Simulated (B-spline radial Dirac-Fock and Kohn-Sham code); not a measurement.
# Photoemission from Fr at 3150 eV, detector at θ = 54.7°, φ = 180°

System: the free francium atom, configuration [Rn] 7s1. The computed values come from a B-spline atomic structure program: Dirac-Hartree-Slater photoionisation with a Latter tail; cross sections with all multipoles, angular parameters from the dipole term and its interference with E2. Thresholds are tabulated edges, those marked * orbital energies of the model. For linearly polarised light dσ/dΩ = σ/(4π) [1 + β P₂(cos θ) + (δ + γ cos²θ) sin θ cos φ], with θ from the polarisation vector and φ the angle between the beam and the projection of the electron momentum on the plane normal to the polarisation. The dipole factor is 1 + βP₂ and the non-dipole term is the rest of the bracket. Open shells are filled statistically over j.

```
subshell  threshold (eV)  σ (kb)     β      γ       δ  dipole factor  non-dipole term  dσ/dΩ (kb/sr)
   3d3/2          3136.0     324  1.07   0.02   0.000          1.001           -0.004           25.7
   3d5/2          3000.0     320  0.43  -0.11  -0.018          1.000           +0.044           26.6
      4s          1153.0    10.2  1.81   0.58  -0.002          1.002           -0.157          0.688
   4p1/2           980.0    12.4  1.62   0.24  -0.004          1.001           -0.063          0.927
   4p3/2           810.0    30.2  1.60   0.06   0.000          1.001           -0.015           2.37
   4d3/2           603.0    35.5  1.33   0.00   0.029          1.001           -0.022           2.76
   4d5/2           577.0    49.6  1.35   0.04   0.026          1.001           -0.031           3.83
   4f5/2           268.0    19.3  1.06   0.56   0.140          1.001           -0.266           1.13
   4f7/2           268.0    24.3  1.04   0.58   0.140          1.001           -0.272           1.41
      5s           234.0    2.71  1.83   0.37  -0.002          1.002           -0.099          0.195
   5p1/2           182.0    3.04  1.71   0.10  -0.008          1.001           -0.021          0.238
   5p3/2           140.0    6.82  1.68  -0.01  -0.001          1.001           +0.003          0.545
   5d3/2          68.19*    5.69  1.41   0.06   0.030          1.001           -0.040          0.435
   5d5/2          62.89*    7.79  1.40   0.10   0.027          1.001           -0.050          0.589
      6s          32.16*   0.496  1.84   0.33  -0.003          1.002           -0.089         0.0361
   6p1/2          18.81*   0.447  1.72   0.08  -0.009          1.002           -0.015         0.0351
   6p3/2          13.66*   0.904  1.69  -0.02   0.000          1.001           +0.005         0.0724
      7s           3.72*  0.0161  1.84   0.33  -0.003          1.002           -0.087        0.00117
```
